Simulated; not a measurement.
All-electron atom: Bh in [Rn] 5f14 6d4 7s2 7d1 (not the ground configuration). Method: scalar-relativistic Kohn-Sham, BLYP, spin-polarised, spherical densities, finite nucleus; open shells are filled with parallel spins first (spin-orbit coupling, left out, can overturn this in heavy ions); Fermi nuclear charge, rms radius 5.97 fm (estimated from 0.836 A^(1/3) + 0.57 fm); computed with a radial shooting solver on a logarithmic mesh with Libxc functionals. Some entries of the table are withheld. Estimate them.

| orbital | occ. | eigenvalue (eV) | <r^2> (bohr^2) | <r> (bohr) |
|---|---|---|---|---|
| 1s down | 1 | -169882.5 | 0.0001649 | 0.01069 |
| 1s up | 1 | -169882.5 | 0.0001649 | 0.01069 |
| 2s up | 1 | -33825.84 | 0.002412 | 0.04483 |
| 2s down | 1 | -33825.74 | 0.002412 | 0.04483 |
| 2p up | 3 | -26219.83 | 0.002397 | 0.04411 |
| 2p down | 3 | -26219.74 | 0.002397 | 0.04411 |
| 3s up | 1 | -8946.589 | 0.01559 | 0.1165 |
| 3s down | 1 | -8946.557 | 0.01559 | 0.1165 |
| 3p up | 3 | -6901.966 | 0.01808 | 0.1247 |
| 3p down | 3 | -6901.933 | 0.01808 | 0.1247 |
| 3d up | 5 | -5535.081 | 0.01533 | 0.1146 |
| 3d down | 5 | -5535.016 | 0.01533 | 0.1146 |
| 4s up | 1 | -2486.458 | 0.06996 | 0.2489 |
| 4s down | 1 | -2486.379 | 0.06996 | 0.2489 |
| 4p up | 3 | -1823.381 | 0.08631 | 0.2757 |
| 4p down | 3 | -1823.310 | 0.08631 | 0.2757 |
| 4d up | 5 | -1302.639 | 0.09307 | 0.2847 |
| 4d down | 5 | -1302.554 | 0.09307 | 0.2847 |
| 4f up | 7 | -800.6063 | 0.08547 | 0.2720 |
| 4f down | 7 | -800.5255 | 0.08547 | 0.2720 |
| 5s up | 1 | -614.1638 | 0.2756 | 0.4965 |
| 5s down | 1 | -613.9676 | 0.2756 | 0.4965 |
| 5p up | 3 | -396.6811 | 0.3640 | 0.5695 |
| 5p down | 3 | -396.5104 | 0.3640 | 0.5696 |
| 5d up | 5 | -211.7524 | 0.4777 | 0.6491 |
| 5d down | 5 | -211.5844 | 0.4772 | 0.6488 |
| 6s up | 1 | -104.0818 | 1.239 | 1.054 |
| 6s down | 1 | -103.2164 | 1.227 | 1.049 |
| 6p up | 3 | -50.5629 | 1.988 | 1.331 |
| 6p down | 3 | -48.9455 | 1.963 | 1.322 |
| 5f up | 7 | -42.5015 | 0.8186 | 0.8323 |
| 5f down | 7 | -42.0726 | 0.8067 | 0.8272 |
| 7s up | 1 | -12.4596 | 8.019 | 2.672 |
| 7s down | 1 | -10.9545 | 8.635 | 2.768 |
| 6d up | 4 | -10.6286 | 4.827 | 2.038 |
| 6d down | 0 | -8.6551 | 5.178 | 2.097 |
| 7p up | 0 | -4.3962 | 18.10 | 3.976 |
| 7p down | 0 | -3.7923 | 19.96 | 4.184 |
| 7d up | 1 | -0.6412 | (1) | 10.36 |

Answer. 
(1) 7d up <r^2> (bohr^2): 122.0

The calculation behind this took 0.5 s of wall time on one thread (processor not recorded).
